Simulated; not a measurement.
Results of a calculation; reference values are marked as such.
All-electron atom: Lr+ in [Hg] 5f14 6p5 7s2 6d1 (not the ground configuration). Code: a radial shooting solver on a logarithmic mesh with Libxc functionals. Model: Dirac Kohn-Sham, BLYP, spin-unpolarised, spherical densities, finite nucleus; open shells fill j = l - 1/2 first; Fermi nuclear charge, rms radius 5.95 fm (estimated from 0.836 A^(1/3) + 0.57 fm).

X-ray form factor f0, the Fourier transform of the density (f0(0) = 102):

| sin(theta)/lambda (1/angstrom) | f0 (electrons) |
|---|---|
| 0.05 | 100.715 |
| 0.1 | 97.380 |
| 0.15 | 92.995 |
| 0.2 | 88.266 |
| 0.25 | 83.501 |
| 0.3 | 78.831 |
| 0.4 | 70.136 |
| 0.5 | 62.677 |
| 0.6 | 56.510 |
| 0.8 | 47.213 |
| 1 | 40.560 |
| 1.25 | 34.315 |
| 1.5 | 29.304 |
| 2 | 21.529 |

Time and hardware: the calculation behind this needed 0.24 s of wall time on one thread (processor not recorded).
